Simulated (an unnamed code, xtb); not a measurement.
One start relaxed at several levels (xtb for GFN2-xTB, else the unnamed code in def2-TZVP; the unnamed code runs restricted): C5H10, drawn as C=CCCC.

```xyz
15

C      0.1349    -0.8823     0.0374
C     -0.4548     0.4939     0.3674
C     -0.6599     1.3115    -0.8782
C      0.3685     1.8196    -1.5637
C      0.3014    -1.7261     1.2978
H     -0.5375    -1.4176    -0.6683
H      1.1289    -0.7630    -0.4459
H     -1.4388     0.3599     0.8671
H      0.2146     1.0424     1.0660
H     -1.6724     1.5206    -1.2111
H      1.3923     1.6474    -1.2456
H      0.1871     2.4177    -2.4507
H      0.7311    -2.7142     1.0296
H     -0.6828    -1.8880     1.7870
H      0.9876    -1.2221     2.0114
```
Charge 0, spin multiplicity 1.

Bonds are judged by distance (1.2 times the sum of covalent radii, 1.32 for bridging hydrogen, 1.5 where pieces are held stiffly; atoms across a flat four-ring of two O, N, S or halogen bridges, and doubly bridged s-block atoms, are not joined).

```csv
level,first stationary point,lowering from it (kcal/mol),final structure,point group,C–C bonds (Å),C–H bonds (Å),lowest mode (cm⁻¹),"rough cost (core-s, shared machine)"
GFN2-xTB,minimum,0.0,same bonds,C1,1.319 to 1.532,1.077 to 1.094,74,-
PBE0-D3(BJ),minimum,0.0,same bonds,C1,1.326 to 1.526,1.084 to 1.098,97,800
```

GFN2-xTB: Another start of this set ends 8.50 kcal/mol lower at this level (CC1(C)CC1; C2v).
PBE0-D3(BJ): Another start of this set ends 3.17 kcal/mol lower at this level (C=C(C)CC; C1).
